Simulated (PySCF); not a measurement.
Excitations are Tamm–Dancoff values on a coarser integration grid. The basis has no diffuse functions, so Rydberg states are missing or too high.

Cartesian coordinates (Å):
SMILES: C(=C\C)/CF
```xyz
12

C     -1.9444    -0.0454    -0.1522
C     -0.4830    -0.2981    -0.3165
C      0.4692     0.3311     0.3478
C      1.9286     0.0833     0.1882
F      2.1808    -0.9001    -0.7534
H     -2.4649    -0.9537     0.1590
H     -2.3950     0.2668    -1.0969
H     -2.1372     0.7293     0.5898
H     -0.1934    -1.0556    -1.0366
H      0.2172     1.0962     1.0773
H      2.4464     0.9899    -0.1380
H      2.3758    -0.2436     1.1314
```
Charge 0, spin multiplicity 1.

Task: What total energy, HOMO–LUMO gap and S1–T1 gap (TDA) does CAM-B3LYP-D3(BJ)/def2-TZVP in PySCF give?

Result: 
- total energy: -256.4490 Ha
- HOMO–LUMO gap: 10.23 eV
- S1–T1 gap (TDA): 3.14 eV
